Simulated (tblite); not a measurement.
Parent: `[CH:1]#[C:2][SiH2:3][C@H:4]1[CH2:5][CH2:6][S:7][SiH2:8]1` with C2–Si3–C4–C5 57°, Si3–C4–C5–C6 173°, C4–C5–C6–S7 -54°, C5–C6–S7–Si8 32°, C6–S7–Si8–C4 -5°, C5H10SSi2.

Computed geometry: GFN2-xTB, gas phase. One conformer each, not checked by frequencies here.

| coordinate of the parent | value |
| --- | --- |
| C1≡C2 | 1.203 Å |
| C2–Si3 | 1.851 Å |
| Si3–C4 | 1.905 Å |
| C4–C5 | 1.529 Å |
| C5–C6 | 1.519 Å |
| C6–S7 | 1.833 Å |
| S7–Si8 | 2.142 Å |
| C4–Si8 | 1.904 Å |
| C1–C2–Si3 | 179.3° |
| C2–Si3–C4 | 107.8° |
| Si3–C4–C5 | 112.5° |
| Si3–C4–Si8 | 115.1° |
| C5–C4–Si8 | 106.1° |
| C4–C5–C6 | 110.1° |
| C5–C6–S7 | 110.1° |
| C6–S7–Si8 | 93.5° |
| C4–Si8–S7 | 97.2° |

**Question.** In one relative the bonds that all share with the parent change as follows (parent's numbers): C4–C5 -0.007, C5–C6 -0.001, C6–S7 +0.005, S7–Si8 -0.003, C4–Si8 +0.007 Å. Which is it?
A. `[CH:1]#[C:2][SiH2:3][S:4][C@@H:5]1[CH2:6][CH2:7][S:8][SiH2:9]1` with C2–Si3–S4–C5 -76°, Si3–S4–C5–C6 51°, S4–C5–C6–C7 -175°, C5–C6–C7–S8 53°, C6–C7–S8–Si9 -32°, C7–S8–Si9–C5 6°
B. `[CH:1]#[C:2][SiH2:3][C@@H:4]1[SiH2:5][S:6][CH2:7][C:8]1=[O:9]` with C2–Si3–C4–Si5 53°, Si3–C4–Si5–S6 -96°, C4–Si5–S6–C7 -7°, Si5–S6–C7–C8 -11°, S6–C7–C8–O9 -152°

**Answer.** A. The changes in all of them (Å):

| SMILES | C4–C5 | C5–C6 | C6–S7 | S7–Si8 | C4–Si8 |
| --- | --- | --- | --- | --- | --- |
| C#C[SiH2]S[C@@H]1CCS[SiH2]1 | -0.007 | -0.001 | +0.005 | -0.003 | +0.007 |
| C#C[SiH2][C@@H]1[SiH2]SCC1=O | -0.046 | -0.004 | -0.012 | -0.002 | -0.011 |

Atoms are paired thus: C#C[SiH2]S[C@@H]1CCS[SiH2]1: C4 = C5, C5 = C6, C6 = C7, S7 = S8, Si8 = Si9; C#C[SiH2][C@@H]1[SiH2]SCC1=O: C1 = C1, C2 = C2, Si3 = Si3, C4 = C4, C5 = C8, C6 = C7, S7 = S6, Si8 = Si5.

Run times: 3 timed runs behind this (GFN2-xTB geometry optimisation; inputs of 17 to 19 atoms) took 1.9 to 6.4 s of wall time each, on one thread of AMD EPYC or Arm Neoverse N1. The hosts were shared with other jobs.
